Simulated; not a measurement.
The numbers below are computed, except where a source is named.
The promethium ion Pm2+, 59 electrons, occupied as [Kr] 4d10 4f5 5s1.5 5p6 5d0.5 (fractional occupations, a model configuration). Level of theory: Dirac Kohn-Sham, PBE, spin-unpolarised, spherical densities, finite nucleus; open shells fill j = l - 1/2 first; Fermi nuclear charge, rms radius 4.962 fm (a radial shooting solver on a logarithmic mesh with Libxc functionals).

X-ray form factor f0, the Fourier transform of the density (f0(0) = 59):

sin(theta)/lambda (1/angstrom),f0 (electrons)
0.05,58.223
0.1,56.090
0.15,53.069
0.2,49.667
0.25,46.267
0.3,43.091
0.4,37.661
0.5,33.282
0.6,29.613
0.8,23.822
1,19.864
1.25,16.746
1.5,14.544
2,10.770

Time and hardware: the run behind this took 0.18 s on one thread (processor not recorded).
